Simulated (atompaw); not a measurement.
## Ag: PAW (atompaw) pseudisation with LDA (PW92), scalar-relativistic reference atom.

The input file (atompaw 4.2.0.5):

```
Ag 47
LDA-PW scalarrelativistic loggrid 1500 logderivrange -5 5 251
5 5 4 0 0 0
5 0 0
5 1 0
4 2 8
0 0 0
c
c
c
c
v
c
c
c
v
c
v
2
2.45 2.20 1.85 1.65
y
-1.35
n
y
-1.15
n
y
-2.5
n
custom polynom vanderbiltortho sinc
3 0 ultrasoft
2.45
2.45
2.45
2.45
1.00
1.00
PWSCFOUT
UPFDX 0.0125d0 UPFXMIN -7.d0 UPFZMESH 47.d0
END
```

Command:

```bash
atompaw < Ag.input > Ag.log
```

Output (summary file):

```
Completed calculations for Ag (AE)

 Exchange-correlation type: LDA, Perdew-Wang correlation

 Radial integration grid is logarithmic
 r0 =   1.8425370E-04 h =   8.6599239E-03   n =      1500 rmax =   8.0000000E+01

 Scalar relativistic calculation

 AEatom converged in  23 iterations
   nz     =  47.00
   delta  =       8.075735882810E-17

 All Electron Orbital energies:
  n  l      occupancy      energy
  1  0      2.0000000E+00 -1.8623493E+03
  2  0      2.0000000E+00 -2.7676350E+02
  3  0      2.0000000E+00 -5.3073264E+01
  4  0      2.0000000E+00 -9.8276265E+00
  5  0      0.0000000E+00 -2.3334812E+00
  2  1      6.0000000E+00 -2.4871146E+02
  3  1      6.0000000E+00 -4.3859607E+01
  4  1      6.0000000E+00 -7.1241592E+00
  5  1      0.0000000E+00 -1.7513932E+00
  3  2      1.0000000E+01 -2.9285917E+01
  4  2      8.0000000E+00 -3.2319499E+00

 Total energy
   Total                    :   -10617.35040504499557

 ---
 Completed calculations for Ag (SC)

 Exchange-correlation type: LDA, Perdew-Wang correlation

 Radial integration grid is logarithmic
 r0 =   1.8425370E-04 h =   8.6599239E-03   n =      1500 rmax =   8.0000000E+01

 Scalar relativistic calculation

 SCatom converged in   5 iterations
   nz     =  47.00
   delta  =       8.309071215171E-17

 Valence Electron Orbital energies:
  n  l      occupancy      energy
   5  0      0.0000000E+00 -2.3334812E+00
   5  1      0.0000000E+00 -1.7513932E+00
   4  2      8.0000000E+00 -3.2319499E+00

 Total energy
   Total                    :   -10617.35040504464450
   Valence                  :     -340.09559008552048

 PAW parameters:
       lmax =            2
         rc =    2.4612385066928111
        irc =         1098
   rc_shape =    2.2182917030431826
    rc_vloc =    1.8654889902850436
    rc_core =    1.6524706749619704
   Vloc: Non norm-conserving form with l= 3;e=   0.0000E+00
   Projector type: polynomial pseudization + Vanderbilt ortho.
   Sinc^2 compensation charge shape zeroed at   2.2183E+00

 Number of basis functions     6
 No.   n  nodes  l      Energy         Cp coeff         Occ
  1    5    4    0   -0.2333481E+01  0.6054839E+02  0.0000000E+00
  2  999    5    0   -0.1350000E+01  0.4839854E+01  0.0000000E+00
  3    5    3    1   -0.1751393E+01  0.4318068E+03  0.0000000E+00
  4  999    4    1   -0.1150000E+01  0.1062391E+03  0.0000000E+00
  5    4    1    2   -0.3231950E+01  0.3716425E+02  0.8000000E+01
  6  999    2    2   -0.2500000E+01  0.9158526E+01  0.0000000E+00

 Eigenvalues of overlap operator (in the basis of projectors):
    1        3.70146514E-03
    2        5.91808600E-01
    3        6.22560307E-01
    4        1.79844044E+02
    5        3.09398799E+02
    6        4.83880841E+03

 Orbital leakage outside PAW augmentation regions
   orb  is_core?  %out_of_sphere
   1 0    T           0.00
   2 0    T           0.00
   3 0    T           0.00
   4 0    T           0.03
   5 0    F          38.55
   2 1    T           0.00
   3 1    T           0.00
   4 1    T           0.15
   5 1    F          57.61
   3 2    T           0.00
   4 2    F           2.75

 Summary of PAW energies
   Total valence energy     :   -340.09559318353286
   Smooth energy            :     25.03721624307041
   One center               :   -365.13280942660327
   Smooth kinetic           :     59.62982549914696
   Vloc energy              :    -29.53773460689341
   Smooth exch-corr         :    -15.12813264456365
   One-center xc            :   -270.58603149143249
```

Note: ghost states, extra bound levels that the all-electron valence spectrum of the same l lacks: s at -2086.3 eV, p at -96.1 eV. A true bound ghost makes a file unfit for plane-wave use.

The run took about 2.1 s on one core of a shared server CPU.
